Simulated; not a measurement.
Reactions of `[ZnH][C]1=C[SiH2]1`.

Computed with an electronic-structure code on PBE0-D4/def2-TZVP structures; ΔE is electronic, products minus reactants. CCSD(T)/CBS adds triple-zeta CCSD(T) − MP2 to the extrapolated MP2 energy (def2 sets, frozen cores). This one scheme is used for every species, atoms too. Functionals use def2-TZVPP. Open shells (•) are unrestricted, without spin–orbit coupling. Spin–orbit coupling would lower the free atoms: a little for C, Si. Scalar relativity is left out up to krypton. One conformer a species, not always the lowest.

| reaction | CCSD(T)/CBS(def2) (eV) |
| --- | --- |
| `[ZnH][C]1=C[SiH2]1` + `C[SiH](F)Cl` → `C[SiH](F)[ZnH]` + `ClC1=C[SiH2]1` | 1.87 |
| `[ZnH][C]1=C[SiH2]1` → 2 C• + 4 H• + Si• + Zn (atom) | 26.46 |
| `[ZnH][C]1=C[SiH2]1` + CH₃OH → `C[O][ZnH]` + `C1=C[SiH2]1` | ? |
| `[ZnH][C]1=C[SiH2]1` + `OCF` → `FCOC1=C[SiH2]1` + `[ZnH2]` | 0.80 |

Task: Fill in the missing values. (Estimate.)

Result: the program gave: `[ZnH][C]1=C[SiH2]1` + CH₃OH → `C[O][ZnH]` + `C1=C[SiH2]1`: -0.24 eV.

Largest T1 diagnostic: 0.017, for Zn (atom).

Wall times of runs on species here: PBE0-D4/def2-TZVP vibrational analysis (7 runs), 9 s to 1.7 min each. They ran on 2 threads of various AMD EPYC, Arm Neoverse and Intel Xeon processors (where recorded). Some shared hosts; development build.
